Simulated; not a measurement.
Species: the tellurium ion Te6+. Configuration: [Ar] 3d10 4s2 4p5 4d10 5s1 (not the ground configuration). Calculated with a radial shooting solver on a logarithmic mesh with Libxc functionals: scalar-relativistic Kohn-Sham, LDA (Slater exchange, Perdew-Wang correlation), spin-polarised, spherical densities, finite nucleus; open shells are filled with parallel spins first (spin-orbit coupling, left out, can overturn this in heavy ions); Fermi nuclear charge, rms radius 4.7423 fm.

Unscreened Slater integrals over Kohn-Sham orbitals (hartree). They are taken over the spin-up orbitals.

\begin{tabular}{lr}
integral & value \\ \hline
F0(5s,5s) & 0.52229 \\
F0(5s,4d) & 0.62681 \\
G2(5s,4d) & 0.084946 \\
F0(5s,4p) & 0.64054 \\
G1(5s,4p) & 0.053297 \\
F0(5s,4s) & 0.64645 \\
G0(5s,4s) & 0.037051 \\
F0(4d,4d) & 0.97283 \\
F2(4d,4d) & 0.49470 \\
F4(4d,4d) & 0.32922 \\
F0(4d,4p) & 1.0347 \\
F2(4d,4p) & 0.52769 \\
G1(4d,4p) & 0.67172 \\
G3(4d,4p) & 0.41702 \\
F0(4d,4s) & 1.0628 \\
G2(4d,4s) & 0.51316 \\
F0(4p,4p) & 1.1108 \\
F2(4p,4p) & 0.58322 \\
F0(4p,4s) & 1.1458 \\
G1(4p,4s) & 0.77970 \\
F0(4s,4s) & 1.1851 \\
\end{tabular}

Derived for the open shells (J is the average intra-shell exchange parameter used in DFT+U). 4p: J = F2/5 = 0.1166 hartree.

Time and hardware: the run behind this took 0.13 s (wall time) on one thread (processor not recorded).
